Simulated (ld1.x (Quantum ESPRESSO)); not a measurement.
## americium PAW: all-electron and pseudo phase curves

| Quantity | Value |
| --- | --- |
| Element | americium |
| Generator | ld1.x (Quantum ESPRESSO) 7.5 |
| Type | PAW |
| Functional | PBE |
| Relativity | scalar-relativistic |
| Frozen core | [Xe] 4f14 5d10 5f6 |
| Valence charge | 11 |
| Reference configuration | 6s2 6p6 6d1 7s2 7p0 |
| Partial waves | 6s (bound): rcut 1.80, rcutus 2.30 bohr; 7s (bound): rcut 1.80, rcutus 2.30 bohr; 6p (bound): rcut 2.20, rcutus 2.65 bohr; 7p (bound, empty): rcut 2.20, rcutus 2.65 bohr; 6d (bound): rcut 3.50, rcutus 3.80 bohr; 6d channel at 1.35 Ry: rcut 3.50, rcutus 3.80 bohr |
| Local potential | all-electron potential smoothed inside 3.30 bohr (lloc = -1) |
| Core correction | Bessel-smoothed model core, default radius (core density twice the valence density) |
| Augmentation charge | BESSEL, radius 1.95 bohr |

The phase is arctan(r·u′/u) with u = r·R(r), unwrapped; energies in Ry, scanned from -6 to 5 Ry. A pole is an energy at which the radial function vanishes at the test radius. The pseudo phase is shifted by a multiple of π to meet the all-electron one at the reference energy, and phase errors are pseudo minus all-electron; the curves can meet again beyond the range given. Levels narrower than the energy grid can be missing from the lists of poles.

```csv
channel,radius (bohr),reference energy (Ry),"poles, all-electron","poles, pseudo",unbroken range about the reference energy with phases within 0.05 rad,phase error 1 Ry above the reference energy (rad)
s,4.12,-0.33,"0.31, 3.93","0.31, 3.79",below 1.7,-0.001
p,4.12,-0.08,"-1.84, 1.24","-1.84, 1.23, 4.79",below 2.6,-0.001
d,4.12,-0.15,"0.10, 2.77","0.10, 2.19, 4.19",below 2.0,-0.009
```

Phases in the p channel:

| E (Ry) | all-electron | pseudo |
| --- | --- | --- |
| -6.00 | 1.468 | 1.468 |
| -5.48 | 1.463 | 1.463 |
| -4.96 | 1.457 | 1.457 |
| -4.44 | 1.450 | 1.450 |
| -3.92 | 1.442 | 1.442 |
| -3.40 | 1.431 | 1.431 |
| -2.88 | 1.416 | 1.416 |
| -2.36 | 1.393 | 1.393 |
| -1.84 | -1.624 | -1.624 |
| -1.32 | -1.798 | -1.798 |
| -0.80 | -1.887 | -1.887 |
| -0.28 | -2.170 | -2.170 |
| 0.24 | -3.960 | -3.961 |
| 0.76 | -4.580 | -4.580 |
| 1.28 | -4.721 | -4.722 |
| 1.80 | -4.812 | -4.815 |
| 2.32 | -4.939 | -4.955 |
| 2.84 | -5.461 | -5.704 |
| 3.36 | -7.410 | -7.526 |
| 3.88 | -7.698 | -7.739 |
| 4.40 | -7.784 | -7.815 |
| 4.92 | -7.832 | -7.865 |

Time and hardware: the run behind this needed 2.7 s (wall time) on one thread (processor not recorded).
